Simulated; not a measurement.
Results of a calculation; reference values are marked as such.
The radium ion Ra72+, configuration [Ne] 3s2 3p4.

Level of theory: Dirac Kohn-Sham, PBE, spin-unpolarised, spherical densities, point nucleus; open shells are shared between the two j in proportion to 2j + 1 (a radial shooting solver on a logarithmic mesh with Libxc functionals).

Energy parts (eV):
part                       energy
total                  -506200.10
kinetic                 634835.77
electron-nucleus      -1179609.88
Hartree                  44360.88
exchange-correlation     -5786.87

Orbitals (lengths in bohr, moments of r in powers of bohr; <r^-3> diverges for s and p1/2; r(max) is where P^2 peaks; r(90%) holds 90 % of the orbital's charge):
| orbital | occ. | eigenvalue (eV) | <r> | r(90%) | <r^-3> | r(max) | small-component weight |
|---|---|---|---|---|---|---|---|
| 1s1/2 | 2 | -110408.8 | 0.01454 | 0.0268 | - | 0.008767 | 1.15e-01 |
| 2s1/2 | 2 | -25243.56 | 0.05984 | 0.0942 | - | 0.05162 | 2.74e-02 |
| 2p1/2 | 2 | -24602.84 | 0.04871 | 0.0819 | - | 0.03723 | 2.73e-02 |
| 2p3/2 | 4 | -21463.77 | 0.05811 | 0.0942 | 30800 | 0.04553 | 2.37e-02 |
| 3s1/2 | 2 | -10060.81 | 0.1470 | 0.215 | - | 0.1401 | 1.07e-02 |
| 3p1/2 | 1.33333 | -9823.096 | 0.1372 | 0.206 | - | 0.1294 | 1.06e-02 |
| 3p3/2 | 2.66667 | -8982.578 | 0.1514 | 0.225 | 8941 | 0.1440 | 9.58e-03 |

The highest occupied level is 3p3/2 at -8982.6 eV. For comparison, the ionisation energy in NIST's Atomic Spectra Database is 9040 eV (theoretical). In exact Kohn-Sham theory the highest level is minus the ionisation energy, but local and semilocal functionals leave it too shallow, through self-interaction and a potential that decays too fast; potentials with the right tail come closer. Summed over all electrons, <r^2> = 0.1814 bohr^2, which gives a Langevin (diamagnetic) susceptibility term of -0.144 x 10^-6 cm^3/mol. The density falls to 0.001 e/bohr^3 at r = 0.47 bohr.

Beside tabulated values, note that spin-unpolarised runs miss the spin-polarisation part of the exchange energy of open shells.

Time and hardware: the calculation behind this took 0.05 s of wall time on one thread (processor not recorded).
